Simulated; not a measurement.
Results of a calculation; reference values are marked as such.
U0.1+, 91.9 electrons, occupied as [Xe] 4f14 5d10 5f3 6s1.9 6p6 6d1 7s2 (fractional occupations, a model configuration). Code: a radial shooting solver on a logarithmic mesh with Libxc functionals. Model: Dirac Kohn-Sham, BLYP, spin-unpolarised, spherical densities, point nucleus; open shells fill j = l - 1/2 first.

Normalised radial functions P(r) = r R(r) (large component), r in bohr:

```
   r/bohr * 5d5/2, o 6p3/2 (the largest magnitude, 1.2, reaches the edge; | marks zero, & curves that meet)
0.0006412                             &
 0.000883                             &
 0.001216                             &
 0.001675                             &
 0.002306                             &
 0.003176                             &
 0.004373                             &
 0.006023                             *o
 0.008294                             *o
  0.01142                             * o
  0.01573                             |*o
  0.02166                             |* o
  0.02983                             |  *o
  0.04108                             |  o *
  0.05657                             |o      *
  0.07791                           o |          *
   0.1073                        o    |         *
   0.1478                          o  | *
   0.2035                    *        |  o
   0.2802              *              |      o
   0.3859                      *      |o
   0.5314                     o       |            *
   0.7318                     o       |                          *
    1.008                             |    o                  *
    1.388                             |            *   o
    1.911                             |   *             o
    2.632                             |*         o
    3.625                             *   o
    4.992                             *o
    6.874                             &
    9.467                             &
    13.04                             &
```

5d5/2: eigenvalue -95.484 eV, 2 radial nodes at r = 0.159, 0.433 bohr, <r> = 0.897 bohr, 90 % of the charge inside 1.31 bohr. 6p3/2: eigenvalue -21.438 eV, 4 radial nodes at r = 0.0623, 0.175, 0.402, 0.914 bohr, <r> = 1.89 bohr, 90 % of the charge inside 2.74 bohr.

Timing: the calculation behind this took 0.2 s of wall time on one thread (processor not recorded).
